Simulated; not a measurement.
Values are calculated unless marked as measured or tabulated.
Task: Valence configurations of Db (all share [Rn]). Code: a radial shooting solver on a logarithmic mesh with Libxc functionals. Model: scalar-relativistic Kohn-Sham, SCAN, spin-unpolarised, spherical densities, finite nucleus; meta-GGA in the generalised Kohn-Sham scheme; Fermi nuclear charge, rms radius 5.96 fm (estimated from 0.836 A^(1/3) + 0.57 fm). Order these by energy: 5f13.5 6d3.5 7s2; 5f13 6d3 7s2 7p1; 5f12 6d7; 5f14 6d3 7s2; 5f14 6d4 7s1; 5f14 6d4.5 7s0.5; 5f14 6d3.5 7s1.5; 5f14 6d3 7s1 7p1; 5f14 6d5; 5f14 6d3 7s1.5 7p0.5.

Result: From the lowest, in eV above it: 5f14 6d3 7s2 0.000; 5f14 6d3.5 7s1.5 1.859; 5f14 6d3 7s1.5 7p0.5 2.956; 5f14 6d4 7s1 3.701; 5f14 6d4.5 7s0.5 5.524; 5f14 6d3 7s1 7p1 5.907; 5f14 6d5 7.347; 5f13.5 6d3.5 7s2 10.703; 5f13 6d3 7s2 7p1 26.297; 5f12 6d7 55.036. NIST lists [Rn] 5f14 6d3 7s2 as the ground configuration; this level of theory agrees among the configurations tried. The energies are those of spherical spin-averaged densities, not of single terms.

Timing: 10 timed runs behind this took 0.18 to 0.2 s of wall time each (median 0.18 s), on one thread (processor not recorded).
